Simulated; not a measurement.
Species: Ts. Configuration: [Rn] 5f14 6d10 7s2 7p4 7d1 (a chosen configuration; the ground configuration is not known). All-electron calculation, scalar-relativistic Kohn-Sham, PBE, spin-polarised, spherical densities, finite nucleus; open shells are filled with parallel spins first (spin-orbit coupling, left out, can overturn this in heavy ions); Fermi nuclear charge, rms radius 6.13 fm (estimated from 0.836 A^(1/3) + 0.57 fm). Program: a radial shooting solver on a logarithmic mesh with Libxc functionals.

Normalised radial functions P(r) = r R(r), r in bohr:

| r | 6d up | 7s up | 7p up |
|---|---|---|---|
| 0.0004298 | 0.0000 | 0.0541 | 0.0008 |
| 0.0006111 | 0.0000 | 0.0640 | 0.0013 |
| 0.000862 | 0.0000 | 0.0740 | 0.0022 |
| 0.001226 | 0.0001 | 0.0837 | 0.0037 |
| 0.001743 | 0.0002 | 0.0914 | 0.0063 |
| 0.002478 | 0.0005 | 0.0945 | 0.0104 |
| 0.003496 | 0.0011 | 0.0894 | 0.0169 |
| 0.004971 | 0.0026 | 0.0712 | 0.0271 |
| 0.007068 | 0.0062 | 0.0353 | 0.0418 |
| 0.00997 | 0.0143 | -0.0178 | 0.0605 |
| 0.01418 | 0.0320 | -0.0812 | 0.0805 |
| 0.02016 | 0.0675 | -0.1263 | 0.0909 |
| 0.02866 | 0.1294 | -0.1084 | 0.0731 |
| 0.04043 | 0.2117 | -0.0018 | 0.0122 |
| 0.05749 | 0.2757 | 0.1437 | -0.0793 |
| 0.08174 | 0.2188 | 0.1557 | -0.1198 |
| 0.1153 | -0.0309 | -0.0609 | -0.0202 |
| 0.1639 | -0.3329 | -0.2417 | 0.1450 |
| 0.2331 | -0.2599 | 0.0160 | 0.0947 |
| 0.3315 | 0.2757 | 0.3294 | -0.1724 |
| 0.4676 | 0.5227 | -0.0216 | -0.1609 |
| 0.6648 | -0.0750 | -0.4776 | 0.2216 |
| 0.9453 | -0.8539 | -0.0371 | 0.3042 |
| 1.333 | -0.9713 | 0.7156 | -0.1517 |
| 1.896 | -0.5705 | 0.8434 | -0.6258 |
| 2.696 | -0.1926 | 0.4521 | -0.6721 |
| 3.834 | -0.0346 | 0.1211 | -0.3956 |
| 5.407 | -0.0029 | 0.0153 | -0.1371 |
| 7.689 | -0.0001 | 0.0007 | -0.0248 |
| 10.93 | 0.0000 | 0.0000 | -0.0019 |
| 15.42 | 0.0000 | 0.0000 | 0.0000 |
| 21.93 | 0.0000 | 0.0000 | 0.0000 |

6d up: eigenvalue -35.233 eV, 3 radial nodes at r = 0.112, 0.281, 0.645 bohr, <r> = 1.35 bohr, 90 % of the charge inside 1.97 bohr. 7s up: eigenvalue -28.675 eV, 6 radial nodes at r = 0.00898, 0.0406, 0.107, 0.230, 0.462, 0.960 bohr, <r> = 1.86 bohr, 90 % of the charge inside 2.65 bohr. 7p up: eigenvalue -9.748 eV, 5 radial nodes at r = 0.0425, 0.120, 0.266, 0.549, 1.22 bohr, <r> = 2.71 bohr, 90 % of the charge inside 3.96 bohr.

Timing: the calculation behind this took 0.55 s of wall time on one thread of Arm Neoverse N1. The host was shared with other jobs, which can slow a run.
